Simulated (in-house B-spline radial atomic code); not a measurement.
Cm V (Cm4+): [He] 2s1 2p6 3s2 3p6 3d10 4s2 4p6 4d10 4f14 5s2 5p6 5d10 5f8 6s1 6p6 (with a hole in an inner shell)

Level of theory: Dirac-Kohn-Sham B3LYP, spherical fractional occupations, Fermi nucleus of rms radius 5.81532 fm; calculated with an all-electron radial atomic-structure program (B-spline basis).

Z_r = [3n² - l(l+1)]/(2<r>); Z_e = n√(-2ε); the last column is Slater's effective charge. Values are occupation-weighted means over j. An effective charge above Z reflects the relativistic contraction of the inner shells.

```csv
shell,electrons,ε (eV),<r> (bohr),Z_r,Z_e,Slater
1s,2,-129070,0.0128,117.15,97.40,95.70
2s,1,-24745,0.05275,113.75,85.29,92.20
2p,6,-20816,0.04953,100.96,78.23,92.20
3s,2,-6432.7,0.1371,98.50,65.23,85.60
3p,6,-5316.3,0.1409,88.72,59.30,85.60
3d,10,-4222.9,0.1296,80.99,52.85,75.85
4s,2,-1731.2,0.296,81.08,45.12,69.25
4p,6,-1357.6,0.3174,72.46,39.96,69.25
4d,10,-946.9,0.3299,63.65,33.37,57.85
4f,14,-544.5,0.3213,56.03,25.30,46.45
5s,2,-430.04,0.6071,61.77,28.11,39.35
5p,6,-308.51,0.6778,53.85,23.81,39.35
5d,10,-170.27,0.7884,43.76,17.69,25.85
6s,1,-96.265,1.319,40.94,15.96,12.80
6p,6,-66.46,1.581,33.53,13.26,12.80
5f,8,-47.076,1.125,28.01,9.30,16.55
```

The least bound orbital is 5f7/2 at -46.37 eV, while the most diffuse is 6p3/2 (<r> = 1.65 bohr against 1.136 bohr): energy order and size order differ. The part-filled 2s shell lies below the filled 6p shell in orbital energy.

Spin-orbit splittings of the orbital energies (j = l + 1/2 above j = l - 1/2 when positive): 2p 4785 eV, 3p 1129 eV, 3d 227 eV, 4p 303.1 eV, 4d 56 eV, 4f 15.46 eV, 5p 76.37 eV, 5d 11.76 eV, 6p 13.54 eV, 5f 1.655 eV.

For the 1s electron the small component carries 14.1 % of the norm, the zero-frequency Breit interaction raises the level by 577.7 eV, self-energy by 417.9 eV, and vacuum polarisation lowers it by 111.2 eV.

Caution: exact exchange at fractional occupations of open shells leaves self-interaction of up to several eV.

Time and hardware: the run behind this took 1.7 s (wall time) on one thread (processor not recorded).
